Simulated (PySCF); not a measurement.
PySCF was given this input:
```python
from pyscf import gto, scf, cc

mol = gto.Mole()
mol.atom = '''
    C     1.031225    0.269436   -0.156661
    N     0.076899    1.172876    0.123945
    C    -0.989839    0.361787    0.223366
    N    -0.727268   -0.917184    0.024933
    N     0.603013   -0.977970   -0.225205
    H     2.067094    0.541750   -0.313832
    H    -1.983918    0.726857    0.447893
'''
mol.basis = 'sto-3g'
mol.charge = -1
mol.spin = 0
mol.verbose = 3
mol.build()

mf = scf.RHF(mol)
mf.kernel()

mycc = cc.CCSD(mf, frozen=5)
mycc.kernel()
et = mycc.ccsd_t()
print('E(CCSD(T)) = %.10f' % (mycc.e_tot + et))
```

### Question
Predict the T1 diagnostic from CCSD(T)/STO-3G (PySCF).

### Answer
0.006

### Question
What is the computed SCF-reference HOMO energy (CCSD(T)/STO-3G)?

### Answer
-0.72 eV

### Question
Give the number of basis functions at the level CCSD(T)/STO-3G.

### Answer
27

### Question
Give the SCF-reference Mulliken (on the basis functions themselves) charges in atom order at the level CCSD(T)/STO-3G.

### Answer
C1 0.00, N2 -0.39, C3 0.00, N4 -0.31, N5 -0.31, H6 0.00, H7 0.00
